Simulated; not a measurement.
Reactions of CH3FZn (`[CH3][Zn][F]`).

Program: an electronic-structure code. Geometries: PBE0-D4/def2-TZVP. ΔE: electronic, gas phase. CCSD(T)/CBS is the MP2 limit (def2-TZVPP, def2-QZVPP) plus CCSD(T) − MP2 in def2-TZVPP, frozen cores. This one scheme is used for every species. Functionals use def2-TZVPP. For Ge outer-core shells are correlated without core-valence functions, which leaves a few kJ/mol of doubt a bond. Scalar relativity is left out up to krypton. One conformer a species, not always the lowest.

| reaction | PBE-D4 (eV) |
| --- | --- |
| `[CH3][Zn][F]` + CH₃OH → `C[O][Zn][F]` + CH₄ | -0.22 |
| `[CH3][Zn][F]` + CH₃OH → `C[O][Zn][CH3]` + H–F | 0.51 |
| `[CH3][Zn][F]` + CH₃SH → `C[S][Zn][F]` + CH₄ | -0.87 |
| `[CH3][Zn][F]` + `N[PH][AlH2]` → `N[PH][Zn][F]` + `[CH3][AlH2]` | -0.09 |
| `[CH3][Zn][F]` + `OB(O)O[SiH3]` → `OB(O)[O][Zn][F]` + `C[SiH3]` | 0.62 |
| `[CH3][Zn][F]` + `OB(O)O` → `OB(O)[O][Zn][F]` + CH₄ | -0.24 |
| `[CH3][Zn][F]` + `C#[C][AlH][CH3]` → `C#[C][AlH][CH2]C` + `[F][ZnH]` | 0.49 |
| `[CH3][Zn][F]` + `[CH3][GeH2][CH2][AlH2]` → `[CH3][Zn][CH2][AlH2]` + `[CH3][GeH2][F]` | 0.16 |
| `[CH3][Zn][F]` + `COC=N` → `[CH3][Zn][O]C=N` + fluoromethane | 0.51 |
| `[CH3][Zn][F]` + H₂ → `[F][ZnH]` + CH₄ | -0.36 |

Task: Give the CCSD(T)/CBS values in the same order. (Estimate.)

Result: Computed: -0.31, 0.49, -0.94, -0.07, 0.59, -0.41, 0.52, 0.17, 0.54, -0.36 eV.

Largest T1 diagnostic: 0.018, for `[F][ZnH]`.

Wall times of runs on species here (2 to 13 atoms): PBE-D4/def2-TZVPP single point (25 runs), 0.1 to 8 s each on 2 to 4 threads; PBE0-D4/def2-TZVP vibrational analysis (21 runs), 0.15 s to 2.9 min each on 2 to 4 threads, plus one NVIDIA H100 GPU for 2 of the runs. They ran on various AMD EPYC, Arm Neoverse and Intel Xeon processors (where recorded). Some hosts and some GPUs were shared, so the times are rough. The program was a development build.
